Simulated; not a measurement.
Species: B I. Configuration: [He] 2s1.5 2p1.5 (fractional occupations, a model configuration). All-electron calculation, scalar-relativistic Kohn-Sham, r2SCAN, spin-polarised, spherical densities, finite nucleus; open shells are filled with parallel spins first; meta-GGA in the generalised Kohn-Sham scheme; Fermi nuclear charge, rms radius 2.406 fm. Program: a radial shooting solver on a logarithmic mesh with Libxc functionals.

Unscreened Slater integrals over Kohn-Sham orbitals (cm^-1). They are taken over the spin-up orbitals.

F0(2p,2p): 93366
F2(2p,2p): 42447
F0(2p,2s): 98373
G1(2p,2s): 61128
F0(2p,1s): 134080
G1(2p,1s): 10419
F0(2s,2s): 104290
F0(2s,1s): 147230
G0(2s,1s): 9908.1
F0(1s,1s): 631440

Derived for the open shells (J is the average intra-shell exchange parameter used in DFT+U). 2p: J = F2/5 = 8489 cm^-1.

Cost: the run behind this needed 0.09 s on one thread (processor not recorded).
